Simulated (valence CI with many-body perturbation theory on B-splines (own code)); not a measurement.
Lr³¹⁺: E2, M1 decay

Level of theory: valence CI with perturbative core correlation (CI+MBPT): four valence electrons over a frozen Dirac-Fock core [Xe] 4f14, radial functions for each j: 9 s, 9 p, 10 d, 8 f, 5 g, 3 h, 1 i, with the one-electron correlation potential Σ1, the two-electron term Σ2, the three-electron term Σ3, Breit, model QED; selected CI, second order for the rest (own B-spline code, finite nucleus).

The last digits are not significant, and no measured levels were compared; by estimate large intervals hold to a few tenths of a per cent, small ones and those within an open d or f shell to about a per cent. The list stops below the first excitations out of the core. Only levels of the ground parity were solved; by the run's estimate the other parity begins above the list, which can be wrong where configurations are misplaced.

Lines 51 to 100 of 114 in falling wavelength, among levels below 860470 cm⁻¹, chosen from the decays that carry over 1 % of a level's rate. Wavelengths and rates use the calculated energies. Electric multipoles are in the length gauge, E1 and E2 with the static RPA response of the core. S is in atomic units (e²a₀⁴ for E2 and M2, e²a₀⁶ for E3), for M1 in squared Bohr magnetons. Weak lines are less certain than strong ones. Lines between different terms over intervals too small for the method are left out, as are lines whose strength nearly cancels. The highest levels of a list are the least certain.

Levels are named by their leading jj configuration (3d3/2^4 stands for four electrons in 3d with j = 3/2), which in mixed levels can hold well under half, so a name can repeat and another be missing. Letters in brackets count levels of one name in rising energy.

```tsv
λ vac (nm)	Upper	Lower	Type	A (s⁻¹)	S (a.u.)
53.62	(5d3/2 5d5/2^3) J=3 [a]	(5d3/2^2 5d5/2^2) J=3 [a]	M1	9.02e+04	3.61e+00
53.52	(5d3/2 5d5/2^3) J=4 [a]	(5d3/2^2 5d5/2^2) J=4 [a]	M1	1.64e+05	8.39e+00
53.46	(5d3/2 5d5/2^3) J=4 [b]	(5d3/2^2 5d5/2^2) J=4 [c]	M1	3.83e+04	1.95e+00
53.46	(5d3/2^2 5d5/2^2) J=6	(5d3/2^3 5d5/2) J=4	E2	6.71e+01	3.40e-02
53.25	(5d3/2^2 5d5/2^2) J=2 [b]	(5d3/2^3 5d5/2) J=3	M1	6.50e+02	1.82e-02
52.83	(5d3/2^2 5d5/2^2) J=3 [b]	(5d3/2^3 5d5/2) J=2	M1	2.09e+03	8.01e-02
52.52	(5d5/2^4) J=2	(5d3/2 5d5/2^3) J=3 [b]	M1	2.34e+04	6.30e-01
52.35	(5d3/2 5d5/2^3) J=3 [b]	(5d3/2^2 5d5/2^2) J=2 [b]	M1	2.69e+04	1.00e+00
52.21	(5d3/2 5d5/2^3) J=2 [a]	(5d3/2^2 5d5/2^2) J=3 [b]	M1	6.10e+04	1.61e+00
52.19	(5d5/2^4) J=4	(5d3/2 5d5/2^3) J=5	M1	4.01e+04	1.90e+00
52.17	(5d3/2 5d5/2^3) J=5	(5d3/2^2 5d5/2^2) J=5	M1	3.52e+04	2.04e+00
51.89	(5d3/2 5d5/2^3) J=1 [b]	(5d3/2^2 5d5/2^2) J=2 [c]	M1	5.49e+04	8.52e-01
51.80	(5d3/2 5d5/2^3) J=3 [b]	(5d3/2^2 5d5/2^2) J=4 [b]	M1	2.04e+04	7.35e-01
51.50	(5d3/2^2 5d5/2^2) J=3 [b]	(5d3/2^3 5d5/2) J=4	M1	5.49e+04	1.95e+00
51.49	(5d3/2 5d5/2^3) J=3 [c]	(5d3/2^2 5d5/2^2) J=2 [c]	M1	4.03e+04	1.43e+00
51.44	(5d3/2 5d5/2^3) J=6	(5d3/2^2 5d5/2^2) J=5	M1	5.96e+04	3.91e+00
51.34	(5d3/2^2 5d5/2^2) J=2 [b]	(5d3/2^3 5d5/2) J=2	M1	2.89e+04	7.25e-01
51.18	(5d5/2^4) J=2	(5d3/2 5d5/2^3) J=2 [a]	M1	8.75e+04	2.17e+00
50.89	(5d3/2 5d5/2^3) J=3 [b]	(5d3/2^2 5d5/2^2) J=3 [b]	M1	5.95e+04	2.03e+00
50.75	(5d3/2 5d5/2^3) J=3 [a]	(5d3/2^2 5d5/2^2) J=2 [a]	M1	1.50e+05	5.08e+00
50.59	(5d3/2^2 5d5/2^2) J=4 [b]	(5d3/2^3 5d5/2) J=4	M1	5.44e+02	2.35e-02
50.32	(5d3/2 5d5/2^3) J=2 [a]	(5d3/2^2 5d5/2^2) J=1	M1	2.32e+04	5.48e-01
50.01	(5d3/2^3 5d5/2) J=2	(5d3/2^4) J=0	E2	3.42e+02	4.78e-02
49.23	(5d3/2 5d5/2^3) J=2 [b]	(5d3/2^2 5d5/2^2) J=2 [c]	M1	6.26e+04	1.38e+00
48.86	(5d3/2 5d5/2^3) J=5	(5d3/2^2 5d5/2^2) J=4 [a]	M1	2.18e+04	1.04e+00
48.17	(5d5/2^4) J=4	(5d3/2 5d5/2^3) J=3 [a]	M1	1.03e+05	3.85e+00
48.13	(5d3/2 5d5/2^3) J=1 [a]	(5d3/2^2 5d5/2^2) J=0 [a]	M1	1.17e+05	1.45e+00
48.10	(5d3/2 5d5/2^3) J=1 [a]	(5d3/2^2 5d5/2^2) J=2 [a]	M1	1.31e+05	1.62e+00
47.75	(5d5/2^4) J=4	(5d3/2 5d5/2^3) J=4 [a]	M1	1.64e+05	5.94e+00
46.73	(5d5/2^4) J=0	(5d3/2 5d5/2^3) J=1 [b]	M1	2.78e+05	1.05e+00
46.41	(5d3/2^2 5d5/2^2) J=2 [c]	(5d3/2^3 5d5/2) J=3	M1	9.67e+04	1.79e+00
46.26	(5d5/2^4) J=2	(5d3/2 5d5/2^3) J=1 [a]	M1	1.18e+05	2.17e+00
45.85	(5d3/2 5d5/2^3) J=2 [a]	(5d3/2^2 5d5/2^2) J=3 [a]	M1	5.35e+04	9.55e-01
45.66	(5d3/2 5d5/2^3) J=0	(5d3/2^2 5d5/2^2) J=1	M1	1.20e+05	4.23e-01
45.37	(5d3/2 5d5/2^3) J=1 [b]	(5d3/2^2 5d5/2^2) J=2 [b]	M1	4.01e+03	4.17e-02
44.96	(5d3/2^2 5d5/2^2) J=2 [c]	(5d3/2^3 5d5/2) J=2	M1	3.34e+04	5.63e-01
44.82	(5d3/2 5d5/2^3) J=3 [b]	(5d3/2^2 5d5/2^2) J=3 [a]	M1	1.63e+04	3.80e-01
44.66	(5d3/2 5d5/2^3) J=3 [c]	(5d3/2^2 5d5/2^2) J=4 [b]	M1	6.48e+03	1.50e-01
44.38	(5d3/2 5d5/2^3) J=3 [b]	(5d3/2^2 5d5/2^2) J=4 [a]	M1	1.82e+04	4.14e-01
44.32	(5d3/2^2 5d5/2^2) J=4 [c]	(5d3/2^3 5d5/2) J=3	M1	3.47e+04	1.01e+00
44.05	(5d5/2^4) J=2	(5d3/2 5d5/2^3) J=3 [a]	M1	8.55e+04	1.36e+00
43.70	(5d3/2^2 5d5/2^2) J=2 [b]	(5d3/2^3 5d5/2) J=1	M1	4.22e+03	6.53e-02
43.40	(5d3/2 5d5/2^3) J=4 [b]	(5d3/2^2 5d5/2^2) J=3 [b]	M1	4.01e+04	1.09e+00
43.33	(5d3/2 5d5/2^3) J=2 [b]	(5d3/2^2 5d5/2^2) J=2 [b]	M1	3.84e+03	5.79e-02
42.90	(5d3/2 5d5/2^3) J=1 [b]	(5d3/2^2 5d5/2^2) J=1	M1	2.88e+04	2.53e-01
42.80	(5d3/2 5d5/2^3) J=3 [b]	(5d3/2^2 5d5/2^2) J=2 [a]	M1	3.62e+03	7.37e-02
42.32	(5d3/2 5d5/2^3) J=2 [b]	(5d3/2^2 5d5/2^2) J=3 [b]	M1	1.16e+04	1.63e-01
41.07	(5d3/2 5d5/2^3) J=2 [b]	(5d3/2^2 5d5/2^2) J=1	M1	2.62e+04	3.36e-01
40.62	(5d3/2 5d5/2^3) J=4 [b]	(5d3/2^2 5d5/2^2) J=5	M1	4.84e+04	1.08e+00
39.59	(5d3/2^2 5d5/2^2) J=2 [d]	(5d3/2^3 5d5/2) J=3	M1	1.83e+03	2.11e-02
```

Cost: the run behind this took 4.5 min of wall time on one thread of Intel Xeon Platinum 8259CL (Skylake/Cascade Lake). The host was shared, so the time is rough.
